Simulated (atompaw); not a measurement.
## PBE PAW (atompaw) dataset for W (Z = 74), non-relativistic all-electron reference.

- Element: W
- Generator: atompaw 4.2.0.5
- Type: PAW
- Functional: PBE
- Relativity: non-relativistic
- Frozen core: [Kr] 4d10 4f14
- Valence charge: 14
- Reference configuration: 5s2 5p6 5d4 6s1 6p0 (charge +1)
- Partial waves: 5s (bound): rc 1.35 bohr; 6s (bound): rc 2.60 bohr; 5p (bound): rc 1.75 bohr; 6p (bound, empty): rc 2.05 bohr; 5d (bound): rc 2.60 bohr; 5d channel at -0.6 Ry: rc 2.60 bohr
- Local potential: ultrasoft scheme with l = 3 at 1 Ry, radius 1.80 bohr
- Core correction: smooth core density matched at 1.75 bohr
- Augmentation charge: besselshape compensation charge, radius 2.40 bohr; PAW radius 2.60 bohr; waves and projectors: custom rrkj gramschmidtortho

What the tests gave:

```
Cutoffs needed                                           : 30 Ry and 50 Ry (the cutoffs (Ry, on a coarse ladder) from which the occupation-weighted sum of valence levels, in a spherical-Bessel basis at the reference potential, stays within 10 and 1 mRy of its value at 400 Ry)
Ghost test                                               : no extra level below or beside the all-electron valence levels (s, p, d, f tested) (spherical-Bessel basis up to 400 Ry, 20 bohr box)
Lowest eigenvalue of the overlap operator                : 0.09 (p channel)
Overlap eigenvalues printed by atompaw (projector basis) : 0.169, 0.258, 0.368, 4.95, 41.6, 74
Share of each valence orbital outside the PAW sphere     : 5s 0 %, 6s 71 %, 5p 1 %, 6p 87 %, 5d 17 %
```

Generation and tests took about 0.99 s on one core of a shared server CPU.
